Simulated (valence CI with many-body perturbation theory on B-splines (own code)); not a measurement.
Lr⁸⁸⁺: key properties

Level of theory: configuration interaction combined with many-body perturbation theory (CI+MBPT): five valence electrons over a frozen Dirac-Fock core [Ne], a basis of 9 s, 9 p, 8 d, 6 f, 3 g, 1 h functions for each j, with the one-electron correlation potential Σ1 (screened to all orders), the two-electron term Σ2, the three-electron term Σ3, Breit, model QED; selected single and double excitations, second order for the rest (own B-spline code, finite nucleus).

No measured spectrum was set against this ion. As an estimate, large intervals hold to a few tenths of a per cent, small ones and those within an open d or f shell to about a per cent. Among the levels kept, up to 620 cm⁻¹ of a level comes from second order outside the variational space, and about a tenth of that is noise between levels of different J, which matters for small intervals.

Levels are named by their leading jj configuration (3d3/2^4 stands for four electrons in 3d with j = 3/2), which in mixed levels can hold well under half, so a name can repeat and another be missing.

Rates and lifetimes use the calculated energies. Strong lines usually hold to 10 to 20 %, long lifetimes can be off by a factor of two.

Q: What is the ground level?

A: (3s^2 3p1/2^2 3p3/2) J=3/2, composition 49 % 3s2 3p3 2P° + 28 % 3s2 3p3 2D° + 23 % 3s2 3p3 4S°, g = 1.311.

Q: What are the static dipole polarisabilities of the lowest levels?

A: (3s^2 3p1/2^2 3p3/2) J=3/2 0.000435 (tensor 2.5e-05) bohr³, of which the core gives 9.32e-06.

Q: Name the longest-lived excited levels whose lifetime is computed, and their main decay.

A: (3s^2 3p1/2 3p3/2 3d5/2) J=9/2 at 20852 × 10³ cm⁻¹ lives 320 ps, mostly by E2 to (3s^2 3p1/2^2 3d5/2) J=5/2; (3s^2 3p1/2 3p3/2 3d3/2) J=7/2 at 17841 × 10³ cm⁻¹ lives 105 ps, mostly by E1 to (3s^2 3p1/2 3p3/2^2) J=5/2.

Q: Among levels below 24779 × 10³ cm⁻¹, which E1 lines absorb most strongly from the ground level?

A: to (3s^2 3p1/2 3p3/2 3d3/2) J=3/2 at 0.5402 nm, f = 0.688; to (3s^2 3p1/2 3p3/2 3d3/2) J=5/2 at 0.5476 nm, f = 0.466; to (3s^2 3p1/2 3p3/2 3d3/2) J=1/2 at 0.5420 nm, f = 0.229.

Q: How well does LS coupling describe the low levels?

A: Among the lowest 20 levels the leading LS term, summed over configurations, holds 48 % on average. For single configurations the figures are 45 % in LS and 89 % in jj coupling. Terms mix most in the J = 7/2 level at 20326 × 10³ cm⁻¹, where the leading one holds 28 %.

The run behind this took 2.4 min on one thread of Intel Xeon 6975P-C (Granite Rapids). The host was shared, so the time is rough.
